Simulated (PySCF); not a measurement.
# AtSe: from constants to spectrum

UHF-CCSD(T) constants of AtSe, ²Π (doublet), unpaired electrons π ↑ (basis At cc-pVDZ-PP with ECP60, Se cc-pVDZ-PP with ECP10; scalar-relativistic core potentials; PySCF 2.14; masses 209.9871 and 79.9165 u):

- ωe: 220.9 cm⁻¹
- ωexe: 0.499 cm⁻¹
- Be: 0.042732 cm⁻¹
- αe: 0.000126 cm⁻¹
- De to At + Se: 1.49 eV

(1) What force constant and bond length do these constants imply?

(2) Estimate the centrifugal constant D from the Kratzer relation and find the Dunham coefficient a1.

Correlated steps freeze 8 core orbitals. Correlated levels converge slowly with the basis: in double zeta they bind strong bonds too weakly, by up to about 1 eV, and carry superposition errors of some tenths. Spin–orbit coupling is left out, which matters for elements this heavy, above all for dissociation energies. The state is the lowest determinant that a PBE0 search found; another state may lie lower at other levels.

Answers

(1) Reduced mass μred = 57.886 u; k = 5.8918×10⁻⁷·μred·ωe² (u, cm⁻¹, mdyn/Å) = 1.66 mdyn/Å; Re = √(16.8576/(μred·Be)) (u, cm⁻¹, Å) = 2.611 Å.

(2) D = 4Be³/ωe² = 6.4e-09 cm⁻¹; a1 = −1 − αeωe/(6Be²) = -3.54.
